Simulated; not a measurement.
Al III, 11 electrons, occupied as [Ne] 3s1. Calculated with a radial shooting solver on a logarithmic mesh with Libxc functionals: scalar-relativistic Kohn-Sham, PBE, spin-unpolarised, spherical densities, finite nucleus; Fermi nuclear charge, rms radius 3.061 fm.

Normalised radial functions P(r) = r R(r), r in bohr:

r	1s	2s
0.007914	0.6555	0.1704
0.01134	0.8972	0.2329
0.01626	1.2044	0.3119
0.0233	1.5731	0.4050
0.03314	1.9667	0.5002
0.0475	2.3395	0.5789
0.06808	2.5728	0.5958
0.09758	2.5322	0.4892
0.1399	2.1311	0.1984
0.2005	1.4389	-0.2847
0.2873	0.7140	-0.8487
0.4118	0.2302	-1.2511
0.5903	0.0405	-1.2594
0.8461	0.0031	-0.8850
1.203	0.0001	-0.4203
1.724	0.0000	-0.1165
2.472	0.0000	-0.0159
3.543	0.0000	-0.0008
5.078	0.0000	0.0000
7.278	0.0000	0.0000

1s: eigenvalue -1532.3 eV, 0 radial nodes, <r> = 0.120 bohr, 90 % of the charge inside 0.215 bohr. 2s: eigenvalue -128.77 eV, 1 radial node at r = 0.165 bohr, <r> = 0.625 bohr, 90 % of the charge inside 0.988 bohr.

The calculation behind this needed 0.11 s (wall time) on one thread of Intel Xeon Platinum 8259CL. The host was shared with other jobs, which can slow a run.
